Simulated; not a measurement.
Reactions of CH9AlSiSn, SMILES `[CH3][AlH][SiH2][SnH3]`.

Gas-phase electronic energies from the program, PBE0-D4/def2-TZVP geometries. CCSD(T)/CBS adds triple-zeta CCSD(T) − MP2 to the extrapolated MP2 energy (def2 sets, frozen cores). This one scheme is used for every species. Functionals use def2-TZVPP. B3LYP here is the variant with VWN-RPA as its local correlation; programs differ in this. def2 core potentials past Kr. For Br, Sn outer-core shells are correlated without core-valence functions, which leaves a few kJ/mol of doubt a bond. Scalar relativity is left out up to krypton. One conformer a species, not always the lowest. Close contacts that the SMILES don't draw, and that count in the energies: S···Al 2.56 Å in `[CH3][AlH][O]CS`.

```csv
reaction,PBE0-D4 (kJ/mol),B3LYP-D4 (kJ/mol),MP2/CBS(def2) (kJ/mol),ωB97X-V (kJ/mol)
`[CH3][AlH][SiH2][SnH3]` + HCl → `Cl[SiH2][SnH3]` + `[CH3][AlH2]`,-61,-73,-79,-74
`[CH3][AlH][SiH2][SnH3]` + `COCS` → `C[SiH2][SnH3]` + `[CH3][AlH][O]CS`,-211,-217,-235,-215
`[CH3][AlH][SiH2][SnH3]` + CH₃OH → `CO[SiH2][AlH][CH3]` + `[SnH4]`,-23,-39,-29,-40
`[CH3][AlH][SiH2][SnH3]` + HBr → `[Br][SnH3]` + `[CH3][AlH][SiH3]`,-60,-68,-68,-70
`[CH3][AlH][SiH2][SnH3]` + `COCS` → `S[SiH2][SnH3]` + `CO[CH2][AlH][CH3]`,-44,-53,-59,-51
`[CH3][AlH][SiH2][SnH3]` + `FCC1=CC1` → `[SnH3][CH2]C1=CC1` + `[CH3][AlH][SiH2]F`,-137,-150,-172,-146
`[CH3][AlH][SiH2][SnH3]` + CH₃NH₂ → `[CH3][AlH][SiH3]` + `C[NH][SnH3]`,63,51,51,49
`[CH3][AlH][SiH2][SnH3]` + `C#CO` → `C#C[O][AlH][CH3]` + `[SiH3][SnH3]`,-135,-155,-157,-150
`[CH3][AlH][SiH2][SnH3]` + H₂ → `[CH3][AlH2]` + `[SiH3][SnH3]`,6,-5,0,-8
`[CH3][AlH][SiH2][SnH3]` + `[SiH3]N[SiH3]` → `[CH3][AlH][N]([SiH3])[SiH3]` + `[SiH3][SnH3]`,-85,-98,-104,-95
```

Task: Give the CCSD(T)/CBS values in the same order. (Best estimate.)

Result: Computed: -69, -220, -29, -66, -51, -157, 52, -148, 0, -97 kJ/mol.

Largest T1 diagnostic: 0.013, for `[SnH4]`.

Wall-clock times of runs on species here (2 to 15 atoms): PBE0-D4/def2-TZVPP single point (26 runs), 0.05 to 7.5 s each on 2 to 4 threads, plus one NVIDIA H100 GPU for 2 of the runs; PBE0-D4/def2-TZVP vibrational analysis (21 runs), 0.15 s to 3.9 min each on 2 to 4 threads. They ran on various AMD EPYC and Arm Neoverse processors (where recorded). Some hosts and some GPUs were shared, and the program was a development build.
